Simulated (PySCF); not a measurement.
The numbers below are computed, except where a source is named.
CH11GeN2Si2

The system: CH11GeN2Si2, a small molecule (built as: C site whose three back bonds go to NHSiH3, NHSiH3, GeH3); neutral, doublet. The structure, one conformer, was relaxed in the gas phase by PBE0-D3(BJ)/def2-SVP. No frequency run checks that it is a minimum.

SMILES: [SiH3]N[C]([GeH3])N[SiH3]

```xyz
17

C     0.455    0.332    0.427
N    -0.306    0.077    1.569
Si   -1.965   -0.493    1.537
N    -0.305    0.750   -0.669
Si   -0.009    0.435   -2.362
Ge    2.265   -0.318    0.297
H     0.202    0.059    2.446
H    -2.922    0.542    1.036
H    -2.296   -0.794    2.961
H    -2.137   -1.720    0.699
H    -0.963    1.497   -0.445
H     1.099    1.247   -2.960
H     0.340   -1.008   -2.518
H    -1.273    0.780   -3.077
H     2.372   -1.845    0.056
H     2.967   -0.032    1.644
H     2.988    0.420   -0.845
```
(Å; atoms numbered from 1)

EPR values by unrestricted B3LYP, IGLO-III on C N Si, def2-TZVP-core on Ge, pcH-1 on H (-core: s and p functions uncontracted, three tight s functions added).

(1) Predict g and the largest hyperfine couplings. Where does the spin sit?

(2) How do the isotropic couplings move with BHandHLYP?

Answers

(1) g = 2.0011, 2.0015, 2.0030. The spin sits on C1 (74 %, bonded to 1 Ge + 2 N) by Mulliken populations.
| atom | isotope | isotropic (MHz) | dipolar, principal values (MHz) |
| --- | --- | --- | --- |
| C1 | 13C | 96.8 | -63.3, -61.8, 125.2 |
| H15 | 1H | 83.1 | -2.2, -1.9, 4.1 |
| H11 | 1H | 50.5 | -5.7, -3.5, 9.2 |
| H16 | 1H | 31.2 | -2.9, -2.0, 4.9 |
| Si3 | 29Si | -28.1 | -7.5, 3.0, 4.5 |
| H10 | 1H | 22.0 | -2.1, -1.4, 3.4 |

(2) C1 96.8 to 130.8 MHz, H15 83.1 to 81.6 MHz, H11 50.5 to 50.5 MHz, H16 31.2 to 28.1 MHz.

Hyperfine couplings lack scalar relativity, which matters from Cu on.

Time and hardware: of two timed runs behind this (inputs of 17 atoms), the shorter took 5.1 min of wall time and the longer 5.2 min, on one thread of Arm Neoverse V1. The hosts were shared, so the times are rough.
